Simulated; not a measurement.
Reactions of `CC(C)[NH][AlH][Cl]`.

Gas-phase electronic energies from the program, PBE0-D4/def2-TZVP geometries. CCSD(T)/CBS is the MP2 limit (def2-TZVPP, def2-QZVPP) plus CCSD(T) − MP2 in def2-TZVPP, frozen cores. This one scheme is used for every species. Each species was taken in one conformer, which may not be the lowest.

Task: Order these by ΔE at CCSD(T)/CBS, lowest first. (An estimate is asked.)
A. `CC(C)[NH][AlH][Cl]` + `C[Si]F` → `CC(C)[NH][AlH][F]` + `C[Si]Cl`
B. `CC(C)[NH][AlH][Cl]` → `[NH2][AlH][Cl]` + `C=CC`
C. `CC(C)[NH][AlH][Cl]` + H–F → `CC(C)[NH][AlH][F]` + HCl
D. `CC(C)[NH][AlH][Cl]` + `O=C=NB(F)Cl` → `O=C=[N][AlH][Cl]` + `CC(C)NB(F)Cl`
E. `CC(C)[NH][AlH][Cl]` + `[AlH2][CH2][SiH3]` → `[SiH3][CH2][AlH][Cl]` + `CC(C)[NH][AlH2]`
F. `CC(C)[NH][AlH][Cl]` + H₂ → `CC(C)[NH][AlH2]` + HCl
G. `CC(C)[NH][AlH][Cl]` + `N=C=O` → `O=C=[N][AlH][Cl]` + `CC(C)N`

Result: D (-78.5 kJ/mol), G (-47.9 kJ/mol), C (-17.2 kJ/mol), E (-5.6 kJ/mol), A (+12.1 kJ/mol), B (+72.8 kJ/mol), F (+151.1 kJ/mol).

Largest T1 diagnostic: 0.018, for `N=C=O`.

Wall-clock times of runs on species here: PBE0-D4/def2-TZVP vibrational analysis (14 runs), 0.15 s to 5.2 min each. They ran on 2 to 4 threads of various Arm Neoverse and Intel Xeon processors (where recorded). Some shared hosts; development build.
